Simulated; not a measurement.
Reactions of CH₃AlFI (`[CH3][Al]([F])[I]`).

Program: an electronic-structure code. Geometries: PBE0-D4/def2-TZVP. ΔE: electronic, gas phase. CBS: MP2 limit from def2 TZ/QZ plus the TZ coupled-cluster correction, frozen cores. This one scheme is used for every species, atoms too. Open shells (•) are unrestricted, without spin–orbit coupling. Spin–orbit coupling would lower the free atoms: a little for Al, C, F; strongly for I. def2 core potentials past Kr. Bonds to I are less sure, by a few kJ/mol each and by 10 to 20 or more in all where they break to atoms, as the def2 sets lack core-valence functions. Each species was taken in one conformer, which may not be the lowest.

```
                                                        reaction  CCSD(T)/CBS(def2) (kJ/mol)
            `[CH3][Al]([F])[I]` + HI → `[CH3][Al]([I])[I]` + H–F                           ?
             `[CH3][Al]([F])[I]` + H–F → `[F][Al]([F])[I]` + CH₄                        -171
`[CH3][Al]([F])[I]` + `[SiH3]S` → `[CH3][Al]([F])[S][SiH3]` + HI                          34
         `[CH3][Al]([F])[I]` + CH₃OH → `C[O][Al]([CH3])[F]` + HI                          20
          `[CH3][Al]([F])[I]` + HCl → `[CH3][Al]([Cl])[I]` + H–F                          18
      `[CH3][Al]([F])[I]` + CH₃OH → `[CH3][Al]([I])[CH2]O` + H–F                           ?
                 `[CH3][Al]([F])[I]` → Al• + C• + F• + 3 H• + I•                        2510
                          `[CH3][Al]([F])[I]` → `F[CH2][AlH][I]`                         317
         `[CH3][Al]([F])[I]` + CH₃SH → `C[S][Al]([CH3])[F]` + HI                          50
           `[CH3][Al]([F])[I]` + H₂S → `[CH3][Al]([F])[SH]` + HI                           ?
```

(1) Fill in the missing values. (Best estimate.)

Largest T1 diagnostic: 0.018, for Al•.

## Answers

(1) The calculation gave: `[CH3][Al]([F])[I]` + HI → `[CH3][Al]([I])[I]` + H–F: +23.5 kJ/mol; `[CH3][Al]([F])[I]` + CH₃OH → `[CH3][Al]([I])[CH2]O` + H–F: +206.8 kJ/mol; `[CH3][Al]([F])[I]` + H₂S → `[CH3][Al]([F])[SH]` + HI: +41.4 kJ/mol.

Wall-clock times of runs on species here (2 to 11 atoms): PBE0-D4/def2-TZVP relaxation (18 runs), 0.6 s to 1.7 min each; PBE0-D4/def2-TZVP vibrational analysis (16 runs), 1.2 s to 2.1 min each. They ran on 2 to 4 threads of various AMD EPYC, Arm Neoverse and Intel Xeon processors (where recorded). Some hosts were shared with other jobs. The program was a development build.
